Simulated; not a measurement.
Os4+, 72 electrons, occupied as [Xe] 4f14 5d4. Calculated with a radial shooting solver on a logarithmic mesh with Libxc functionals: scalar-relativistic Kohn-Sham, r2SCAN, spin-polarised, spherical densities, finite nucleus; open shells are filled with parallel spins first (spin-orbit coupling, left out, can overturn this in heavy ions); meta-GGA in the generalised Kohn-Sham scheme; Fermi nuclear charge, rms radius 5.4126 fm.

Normalised radial functions P(r) = r R(r), r in bohr:

| r | 5p down | 5d down |
|---|---|---|
| 0.0008769 | 0.0016 | 0.0000 |
| 0.001013 | 0.0021 | 0.0000 |
| 0.00117 | 0.0026 | 0.0000 |
| 0.001351 | 0.0033 | 0.0000 |
| 0.001547 | 0.0042 | 0.0000 |
| 0.001787 | 0.0053 | 0.0000 |
| 0.002064 | 0.0067 | 0.0000 |
| 0.002365 | 0.0084 | 0.0001 |
| 0.002731 | 0.0107 | 0.0001 |
| 0.003154 | 0.0135 | 0.0002 |
| 0.003642 | 0.0171 | 0.0002 |
| 0.004173 | 0.0213 | 0.0003 |
| 0.004819 | 0.0269 | 0.0005 |
| 0.005566 | 0.0338 | 0.0007 |
| 0.006377 | 0.0418 | 0.0010 |
| 0.007364 | 0.0521 | 0.0015 |
| 0.008505 | 0.0647 | 0.0022 |
| 0.009822 | 0.0798 | 0.0032 |
| 0.01125 | 0.0966 | 0.0045 |
| 0.013 | 0.1172 | 0.0065 |
| 0.01501 | 0.1406 | 0.0094 |
| 0.0172 | 0.1650 | 0.0132 |
| 0.01986 | 0.1924 | 0.0188 |
| 0.02293 | 0.2202 | 0.0264 |
| 0.02649 | 0.2460 | 0.0368 |
| 0.03035 | 0.2659 | 0.0498 |
| 0.03505 | 0.2781 | 0.0675 |
| 0.04047 | 0.2768 | 0.0900 |
| 0.04637 | 0.2582 | 0.1160 |
| 0.05355 | 0.2157 | 0.1483 |
| 0.06185 | 0.1468 | 0.1845 |
| 0.07142 | 0.0519 | 0.2221 |
| 0.08183 | -0.0567 | 0.2554 |
| 0.0945 | -0.1804 | 0.2826 |
| 0.1091 | -0.2942 | 0.2941 |
| 0.125 | -0.3706 | 0.2831 |
| 0.1444 | -0.3943 | 0.2409 |
| 0.1668 | -0.3396 | 0.1628 |
| 0.1926 | -0.2005 | 0.0502 |
| 0.2207 | -0.0053 | -0.0792 |
| 0.2548 | 0.2325 | -0.2231 |
| 0.2943 | 0.4461 | -0.3489 |
| 0.3372 | 0.5689 | -0.4253 |
| 0.3894 | 0.5676 | -0.4375 |
| 0.4497 | 0.4127 | -0.3658 |
| 0.5194 | 0.1252 | -0.2123 |
| 0.595 | -0.2176 | -0.0090 |
| 0.6872 | -0.5851 | 0.2400 |
| 0.7936 | -0.8853 | 0.4884 |
| 0.9093 | -1.0576 | 0.6899 |
| 1.05 | -1.1008 | 0.8400 |
| 1.213 | -1.0133 | 0.9089 |
| 1.401 | -0.8352 | 0.8948 |
| 1.605 | -0.6305 | 0.8156 |
| 1.853 | -0.4207 | 0.6842 |
| 2.14 | -0.2498 | 0.5317 |
| 2.452 | -0.1357 | 0.3896 |
| 2.832 | -0.0619 | 0.2566 |
| 3.27 | -0.0240 | 0.1520 |
| 3.777 | -0.0078 | 0.0798 |
| 4.327 | -0.0022 | 0.0382 |
| 4.997 | -0.0005 | 0.0150 |

5p down: eigenvalue -95.085 eV, 3 radial nodes at r = 0.0764, 0.221, 0.547 bohr, <r> = 1.14 bohr, 90 % of the charge inside 1.65 bohr. 5d down (empty): eigenvalue -45.035 eV, 2 radial nodes at r = 0.203, 0.598 bohr, <r> = 1.51 bohr, 90 % of the charge inside 2.27 bohr.

Run time: the run behind this took 0.21 s on one thread (processor not recorded).
